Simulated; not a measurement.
Reactions of CH₆NSbSi (`C=N[SiH2][SbH2]`).

Computed with an electronic-structure code on PBE0-D4/def2-TZVP structures; ΔE is electronic, products minus reactants. CCSD(T)/CBS adds triple-zeta CCSD(T) − MP2 to the extrapolated MP2 energy (def2 sets, frozen cores). This one scheme is used for every species. DFT in def2-TZVPP. Elements past krypton have def2 core potentials. For Br, Sb outer-core shells are correlated without core-valence functions, which leaves a few kJ/mol of doubt a bond. Scalar relativity is left out up to krypton. Each species was taken in one conformer, which may not be the lowest.

```tsv
reaction	PBE0-D4 (kJ/mol)	B2PLYP (kJ/mol)
`C=N[SiH2][SbH2]` → `C=[N][SbH2]` + `[SiH2]`	347	320
`C=N[SiH2][SbH2]` + NH₃ → `C=N[SiH2]N` + stibine	-10	-25
`C=N[SiH2][SbH2]` + HCl → `Cl[SiH2][SbH2]` + `C=N`	-55	-53
`C=N[SiH2][SbH2]` + `CCl` → `ClC[SiH2][SbH2]` + `C=N`	45	51
`C=N[SiH2][SbH2]` + CH₃OH → `OC[SiH2][SbH2]` + `C=N`	48	55
`C=N[SiH2][SbH2]` + `N=C(O)CS` → `SC[SiH2][SbH2]` + `C=NC(=N)O`	35	42
`C=N[SiH2][SbH2]` + H₂ → `[SiH3][SbH2]` + `C=N`	15	14
`C=N[SiH2][SbH2]` + silanol → `C=N[SiH2][SiH2]O` + stibine	38	44
`C=N[SiH2][SbH2]` + `C[SiH](Cl)Br` → `C=N[SiH2]Br` + `C[SiH](Cl)[SbH2]`	8	6
`C=N[SiH2][SbH2]` + H–F → `F[SiH2][SbH2]` + `C=N`	-77	-89
```

**Question.** Give the CCSD(T)/CBS values in the same order. (Estimate.)

**Answer.** Computed: 329, -16, -54, 45, 51, 41, 18, 48, 6, -81 kJ/mol.

Largest T1 diagnostic: 0.015, for `C=NC(=N)O`.

Wall times of runs on species here (2 to 12 atoms): PBE0-D4/def2-TZVPP single point (25 runs), 0.05 to 4.4 s each; CCSD(T)/def2-TZVPP single point (25 runs), 0.1 s to 4.2 min each. They ran on 2 to 4 threads of various AMD EPYC, Arm Neoverse and Intel Xeon processors (where recorded). Some hosts were shared with other jobs. The program was a development build.
